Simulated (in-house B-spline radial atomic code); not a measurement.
# The nobelium ion No³⁺: [Ar] 3d10 4s2 (4p1/2)2 (4p3/2)3 (4d3/2)3 (4d5/2)6 4f14 5s2 5p6 5d10 5f14 6s2 6p6 7s1 (with a hole in an inner shell)

All numbers are computed (Dirac-Kohn-Sham PBE0, spherical fractional occupations; Fermi nucleus of rms radius 5.89892 fm) with an all-electron radial atomic-structure program (B-spline basis), not measured.

Screening seen three ways: the hydrogenic charge with the same mean radius, Z_r = [3n² - l(l+1)]/(2<r>), the one with the same energy, Z_e = n√(-2ε), and Slater's rules. Values are occupation-weighted means over j. An effective charge above Z reflects the relativistic contraction of the inner shells.

```
shell  electrons   ε (eV)  <r> (bohr)     Z_r     Z_e  Slater
   1s          2  -149820     0.01162  129.07  104.94  101.70
   2s          2   -29291     0.04783  125.44   92.80   97.85
   2p          6   -24061     0.04584  109.08   84.11   97.85
   3s          2  -7722.1      0.1252  107.79   71.47   90.75
   3p          6  -6272.4      0.1307   95.65   64.41   90.75
   3d         10  -4924.3      0.1215   86.42   57.07   80.85
   4s          2  -2148.6      0.2689   89.25   50.27   74.60
   4p          5  -1691.2      0.2885   79.72   44.60   74.60
   4d          9  -1158.6      0.3037   69.14   36.91   64.20
   4f         14  -712.07      0.2908   61.89   28.94   53.45
   5s          2   -537.4        0.54   69.45   31.42   46.05
   5p          6  -375.22      0.6065   60.18   26.26   46.05
   5d         10  -200.78      0.6998   49.30   19.21   32.85
   6s          2  -104.89       1.172   46.07   16.66   14.35
   6p          6  -64.538       1.443   36.74   13.07   14.35
   5f         14   -50.07      0.9313   33.82    9.59   21.45
   7s          1  -27.139       2.794   26.31    9.89    5.20
```

The least bound orbital is 7s1/2 at -27.14 eV, and it is also the most diffuse (<r> = 2.794 bohr). The part-filled 4p shell lies below the filled 5f shell in orbital energy.

For the 1s electron the small component carries 16.3 % of the norm, the zero-frequency Breit interaction raises the level by 739 eV, self-energy by 541.7 eV, and vacuum polarisation lowers it by 159.4 eV.

Caution: exact exchange at fractional occupations of open shells leaves self-interaction of up to several eV.

Timing: the calculation behind this took 1.7 s on one thread (processor not recorded).
